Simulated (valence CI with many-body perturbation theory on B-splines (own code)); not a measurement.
**Sensitivity of CI+MBPT for Md60+**

Computed by relativistic CI+MBPT: five valence electrons over a frozen Dirac-Fock core [Kr], radial functions for each j: 6 s, 6 p, 5 d, 5 f, 1 g, with the one-electron correlation potential Σ1, the two-electron term Σ2, the three-electron term Σ3, Breit, model QED; selected CI, second order for the rest, scaled by the run's own slope (own B-spline code, finite nucleus).

No measured spectrum was set against this ion. As an estimate, large intervals hold to a few tenths of a per cent, small ones and those within an open d or f shell to about a per cent. Only levels of the ground parity were solved; by the run's estimate the other parity begins above the list, which can be wrong where configurations are misplaced.

The reference run has the lowest level (4d3/2^4 4d5/2) J=5/2 and an ionisation energy of 3928.21 eV. Its largest variational space holds 9998 state functions.

Levels are named by their leading jj configuration (3d3/2^4 stands for four electrons in 3d with j = 3/2), which in mixed levels can hold well under half, so a name can repeat and another be missing. Letters in brackets count levels of one name in rising energy.

| Level | Reference (cm⁻¹) | Shift (cm⁻¹) |
| --- | --- | --- |
| (4d3/2^3 4d5/2^2) J=5/2 [a] | 682132 | -641 |
| (4d3/2^3 4d5/2^2) J=7/2 [a] | 736843 | +121 |
| (4d3/2^3 4d5/2^2) J=3/2 [a] | 746091 | +227 |
| (4d3/2^3 4d5/2^2) J=11/2 | 747901 | -114 |
| (4d3/2^3 4d5/2^2) J=9/2 | 773226 | +527 |
| (4d3/2^3 4d5/2^2) J=5/2 [b] | 792626 | +1058 |
| (4d3/2^3 4d5/2^2) J=7/2 [b] | 811382 | +1065 |
| (4d3/2^3 4d5/2^2) J=1/2 | 816351 | +1355 |
| (4d3/2^3 4d5/2^2) J=3/2 [b] | 904814 | +2248 |
| (4d3/2^2 4d5/2^3) J=5/2 [a] | 1411850 | -692 |
| (4d3/2^2 4d5/2^3) J=7/2 [a] | 1457670 | -33 |
| (4d3/2^2 4d5/2^3) J=11/2 | 1463690 | -326 |

The ionisation energy moves by -0.17 eV.

Question: Which of these changes was made?
A. lowest core n in screening and Σ2 2 → 3
B. correlating orbitals by l 3 3 3 3 1 → 4 4 3 0 0; orbitals per symmetry with explicit Σ2 and valence Breit (the others get mean screening factors) 5 → 2
C. Davidson tolerance 2e-05 → 0.001

Answer: B. correlating orbitals by l 3 3 3 3 1 → 4 4 3 0 0; orbitals per symmetry with explicit Σ2 and valence Breit (the others get mean screening factors) 5 → 2.

Timing: 4 timed runs behind this took 35 to 55 s of wall time each, on one thread of Arm Neoverse V1. The hosts were shared, so the times are rough.
